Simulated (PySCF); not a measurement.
**Ionisation energy along the 7-electron series**

Calculated with PySCF 2.14 and a two-component X2C-1e Hamiltonian (Gaussian nucleus, no Breit or QED terms), each ion in its own even-tempered basis scaled to its charge; GMP2 freezes nothing and drops the highest virtual spinors. Values in eV. NIST values: (m) measured, (s) semi-empirical, (t) theoretical.

| ion | configuration | GHF (spin-free) | GMP2 (spin-free) | GHF (screened spin-orbit) | GMP2 (screened spin-orbit) | NIST |
| --- | --- | --- | --- | --- | --- | --- |
| Th⁸³⁺ | [He] 2s2 2p3 | 26423.8 | 26424.2 | 25384.6 | 25385.2 | 25360 ± 190 (t) |
| U⁸⁵⁺ | [He] 2s2 2p3 | 27752.6 | 27753.1 | 26613.8 | 26614.4 | 26590 ± 220 (t) |

Fill in the row of Pa⁸⁴⁺.

configuration: [He] 2s2 2p3; GHF (spin-free): 27083.4; GMP2 (spin-free): 27083.9; GHF (screened spin-orbit): 25995.3; GMP2 (screened spin-orbit): 25995.9; NIST: 25970 ± 200 (t).
